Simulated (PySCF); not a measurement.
**Working out the ionisation energy of Po**

Po [Xe] 4f14 5d10 6s2 6p4 (3P) → Po+ [Xe] 4f14 5d10 6s2 6p3 (4S). All numbers are calculated (PySCF 2.14, scalar relativity through the core potential, in def2-TZVPPD with the def2 core potential (60 electrons) (7s6p4d2f, 59 functions)). Frozen: 5s2 5p6 5d10. Energies in hartree (1 hartree = 27.21139 eV):

```json
{"part": "UHF", "Po (lower)": "-236.725824", "Po+ (upper)": "-236.459121"}
{"part": "CCSD correlation", "Po (lower)": "-0.088978", "Po+ (upper)": "-0.062210"}
{"part": "(T)", "Po (lower)": "-0.002510", "Po+ (upper)": "-0.001500"}
```

Question: What does Hartree-Fock give?

Answer: (-236.459121) − (-236.725824) = 0.266703 hartree = 7.257 eV.

Question: What do CCSD and CCSD(T) give?

Answer: The CCSD correlation energies differ by 0.026768 hartree = 0.728 eV and the triples by 0.001010 hartree = 0.027 eV, so CCSD gives 7.985 eV and CCSD(T) 8.012 eV.

Reference: 8.418 eV (measured; NIST Atomic Spectra Database, ionization energies), between the lowest levels; spin-orbit coupling is absent from the calculation.

What remains against the reference includes basis incompleteness, the frozen core and higher excitations.
